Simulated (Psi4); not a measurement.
HKO, singlet, geometry from GFN2-xTB (such geometries of metal compounds can be far from the true shape).

Here is a job for Psi4.
```
memory 2 GB

molecule {
0 1
  K    -0.51599211   -0.25332463   -0.43505305
  O     1.04778559    0.44431587    0.88093051
  H     1.42156540    1.25864102    1.21856393
}

set basis def2-tzvp
set scf_type pk
set puream true
set d_convergence 1e-8
set dft_radial_points 99
set dft_spherical_points 590

energy('wb97m-v')
print_variables()
```

**Question.** What is the computed number of basis functions (WB97M-V/def2-TZVP (Psi4))?

**Answer.** 70

**Question.** Predict the total energy from WB97M-V/def2-TZVP.

**Answer.** -675.7439 Eh

**Question.** What is the computed dipole moment (WB97M-V/def2-TZVP)?

**Answer.** 7.12 D

**Question.** Estimate the nuclear repulsion energy that WB97M-V/def2-TZVP returns for this input.

**Answer.** 45.0606 Eh
